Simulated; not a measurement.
Spin states of [Cl2HSi]+, started from a rough xTB geometry. Each multiplicity (1, 3) was relaxed separately from this start (or a copy with other small noise):

```xyz
4

Cl    -1.6817    -0.8130     0.0182
Si     0.0076     0.1057     0.0368
Cl     1.7084    -0.8384    -0.0293
H     -0.0343     1.5457    -0.0257
```

Charge 1. Energies are electronic, without zero-point terms. Only these multiplicities were tried. The multiplicity alone is fixed; the spatial state is the one that the search reached.

**Question.** What spin state does PBE0/def2-TZVP (unrestricted) prefer here?

**Answer.** Singlet < triplet. The singlet lies lowest; the triplet follows 79.1 kcal/mol above it.

| state | ΔE (kcal/mol) | <S²> | point group | bonding | Hessian |
|---|---|---|---|---|---|
| singlet | 0.0 | 0.00 | C2v | same bonds | minimum |
| triplet | 79.1 | 2.01 | C1 | same bonds | minimum |

- singlet: Bond lengths (Å): Cl1–Si2 1.947, Si2–Cl3 1.947, Si2–H4 1.467; angles (°): Cl1–Si2–Cl3 120.9, Cl1–Si2–H4 119.6, Cl3–Si2–H4 119.6.
- triplet: Bond lengths (Å): Cl1–Si2 1.986, Si2–Cl3 2.047, Si2–H4 1.647; angles (°): Cl1–Si2–Cl3 121.2, Cl1–Si2–H4 99.7, Cl3–Si2–H4 73.8.
